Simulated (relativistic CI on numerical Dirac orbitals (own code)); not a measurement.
Calculated levels, Cm⁵¹⁺

Calculated at this level of theory: Dirac-Coulomb-Breit CI, orbitals from a KLI potential per configuration, model QED (radiative potential, 1s self-energy scaled to tabulated hydrogen-like ionisation energies), unscaled Slater integrals (own radial code, finite nucleus).

CI space (outside the closed core [Ar] 3d10): 4s²4p⁶4d⁹, 4s²4p⁶4d⁸4f, 4s²4p⁵4d¹⁰, 4s²4p⁵4d⁹4f, 4s4p⁶4d¹⁰, 4s4p⁶4d⁹4f, 4s²4p⁶4d⁸5s, 4s²4p⁶4d⁷4f5s, 4s²4p⁶4d⁸5p, 4s²4p⁵4d⁹5s, 4s²4p⁶4d⁸5f, 4s²4p⁶4d⁷5s5p, 4p⁶4d¹⁰4f, 4s²4p⁵4d⁹5d, 4s4p⁶4d⁹5s, 4s²4p⁶4d⁸6p, 4p⁶4d¹⁰5p, 4p⁶4d⁹4f², 4p⁶4d⁸4f³, 4p⁵4d¹⁰4f², 4p⁵4d⁹4f³, 4p⁶4d⁸4f²5s, 4p⁶4d¹⁰5s, 4p⁵4d¹⁰4f5s, 4p⁶4d⁹5s², 4p⁶4d⁸4f5s², 4p⁵4d¹⁰5s², 4p⁵4d⁹4f5s². Double excitations out of closed p, d and f shells are left out; levels of such configurations are missing from the list, as are those of other unlisted configurations, and high levels can miss mixing partners. These lack a partner that the ground configuration has and come out too high: 4s²4p⁶4d⁸5p, 4s²4p⁵4d⁹5s, 4s²4p⁶4d⁸5f, 4s²4p⁵4d⁹5d, 4s²4p⁶4d⁸6p.

The lowest level is 4s²4p⁶4d⁹ ²D5/2, with 100 % of that term; Hund's rules for 4s²4p⁶4d⁹ give ²D with J = 5/2, in agreement.

```csv
No.,Configuration,Term,J,E (10³ cm⁻¹),%,Landé g,jj configuration (%)
1,4s²4p⁶4d⁹,²D,5/2,0.0,100,1.192,4d5/2^5 (100)
2,4s²4p⁶4d⁹,²D,3/2,553.4,100,0.791,4d3/2^3 4d5/2^6 (100)
3,4d⁸(1D)4f,²F°,5/2,2402.2,28,1.134,4d5/2^4 4f5/2 (100)
4,4d⁸(3F)4f,⁴P°,3/2,2416.8,34,1.466,4d5/2^4 4f5/2 (97)
5,4d⁸(3F)4f,⁴F°,7/2,2425.6,41,1.154,4d5/2^4 4f5/2 (94)
6,4d⁸(3F)4f,²I°,13/2,2451.5,44,1.065,4d5/2^4 4f5/2 (100)
7,4d⁸(3F)4f,⁴G°,9/2,2462.8,34,1.106,4d5/2^4 4f5/2 (97)
8,4d⁸(1D)4f,²F°,5/2,2464.9,38,1.100,4d5/2^4 4f5/2 (94)
9,4d⁸(3F)4f,⁴H°,11/2,2479.3,37,1.095,4d5/2^4 4f5/2 (97)
10,4d⁸(1D)4f,²G°,7/2,2503.8,34,1.073,4d5/2^4 4f5/2 (95)
11,4d⁸(1D)4f,²D°,3/2,2511.2,48,0.912,4d5/2^4 4f5/2 (96)
12,4d⁸(1D)4f,²H°,9/2,2534.3,37,1.026,4d5/2^4 4f5/2 (98)
13,4d⁸(1D)4f,²P°,1/2,2542.1,50,0.416,4d5/2^4 4f5/2 (100)
14,4d⁸(3F)4f,⁴I°,15/2,2588.2,83,1.170,4d5/2^4 4f7/2 (100)
15,4d⁸(3F)4f,²P°,1/2,2591.9,47,1.286,4d5/2^4 4f7/2 (100)
16,4d⁸(3F)4f,²G°,9/2,2598.0,53,1.153,4d5/2^4 4f7/2 (96)
17,4s²4p⁵4d¹⁰,²P°,3/2,2598.5,43,1.228,4d5/2^4 4f7/2 (53)
18,4d⁸(3F)4f,⁴H°,13/2,2614.7,69,1.173,4d5/2^4 4f7/2 (99)
19,4d⁸(1S)4f,²F°,5/2,2617.7,50,0.912,4d5/2^4 4f5/2 (91)
20,4d⁸(3F)4f,²F°,7/2,2637.6,49,1.140,4d5/2^4 4f7/2 (96)
21,4d⁸(1D)4f,²H°,11/2,2642.8,46,1.155,4d5/2^4 4f7/2 (97)
22,4d⁸(1D)4f,²G°,9/2,2687.9,45,1.151,4d5/2^4 4f7/2 (98)
23,4d⁸(3F)4f,⁴G°,11/2,2714.6,50,1.158,4d5/2^4 4f7/2 (99)
24,4d⁸(1D)4f,²D°,5/2,2714.7,45,1.103,4d5/2^4 4f7/2 (90)
25,4d⁸(3P)4f,²D°,3/2,2735.4,36,1.161,4d5/2^4 4f7/2 (96)
26,4d⁸(3F)4f,⁴G°,7/2,2775.9,26,1.081,4d5/2^4 4f7/2 (67)
27,4s²4p⁵4d¹⁰,²P°,3/2,2779.6,32,1.349,4p3/2^3 (32)
28,4d⁸(1G)4f,²F°,5/2,2781.7,25,1.124,4d5/2^4 4f7/2 (71)
29,4d⁸(1S)4f,²F°,7/2,2795.7,50,1.147,4d5/2^4 4f7/2 (98)
30,4d⁸(3P)4f,⁴F°,3/2,2931.7,76,0.538,4d3/2^3 4d5/2^5 4f5/2 (97)
31,4d⁸(3F)4f,⁴D°,1/2,2964.5,44,1.216,4d3/2^3 4d5/2^5 4f5/2 (97)
32,4d⁸(3P)4f,⁴F°,5/2,2969.7,36,0.869,4d3/2^3 4d5/2^5 4f5/2 (94)
33,4d⁸(3F)4f,⁴I°,11/2,2989.2,61,0.967,4d3/2^3 4d5/2^5 4f5/2 (99)
34,4d⁸(3F)4f,⁴D°,3/2,2993.4,35,1.045,4d3/2^3 4d5/2^5 4f5/2 (95)
35,4d⁸(3F)4f,⁴H°,9/2,2996.9,47,1.003,4d3/2^3 4d5/2^5 4f5/2 (98)
36,4d⁸(3F)4f,⁴H°,7/2,3003.0,35,0.908,4d3/2^3 4d5/2^5 4f5/2 (98)
37,4d⁸(1G)4f,²K°,13/2,3016.5,78,0.960,4d3/2^3 4d5/2^5 4f5/2 (99)
38,4d⁸(3P)4f,²G°,9/2,3036.2,32,0.984,4d3/2^3 4d5/2^5 4f5/2 (98)
39,4d⁸(1G)4f,²D°,5/2,3042.6,36,1.046,4d3/2^3 4d5/2^5 4f5/2 (96)
40,4d⁸(3P)4f,⁴D°,1/2,3057.9,59,0.687,4d3/2^3 4d5/2^5 4f5/2 (91)
41,4d⁸(1G)4f,²F°,7/2,3064.6,46,1.064,4d3/2^3 4d5/2^5 4f5/2 (94)
42,4d⁸(3P)4f,⁴D°,3/2,3098.3,52,1.004,4d3/2^3 4d5/2^5 4f5/2 (93)
43,4d⁸(3P)4f,⁴G°,5/2,3109.7,31,1.019,4d3/2^3 4d5/2^5 4f5/2 (90)
44,4d⁸(1G)4f,²I°,11/2,3117.0,69,0.972,4d3/2^3 4d5/2^5 4f5/2 (96)
45,4d⁸(3P)4f,⁴G°,7/2,3119.6,45,1.007,4d3/2^3 4d5/2^5 4f5/2 (92)
```

Energies count from the lowest computed level; ° marks odd parity. Percentages are summed over parent terms; the parents shown are those of the largest component, closed shells are left out there. Filled j subshells are mostly left out of the jj labels.

The mean weight of the leading LS term, summed over parents, in these 45 levels is 48 %, and that of the leading jj configuration (from the same eigenvectors) 93 %, so jj coupling describes them better and the LS labels are nominal.

At this charge energies of transitions that change n are usually good to better than 1 %, and those within a shell (Δn = 0) to a few per cent.

LS names give the leading component of a level, which can be under half, so a name can repeat, a term be missing and a line seem to break the LS rules.

Cost: the calculation behind this took 6.2 s (wall time) on one thread of Intel Xeon 6975P-C (Granite Rapids). The host was shared with other jobs, which can slow a run.
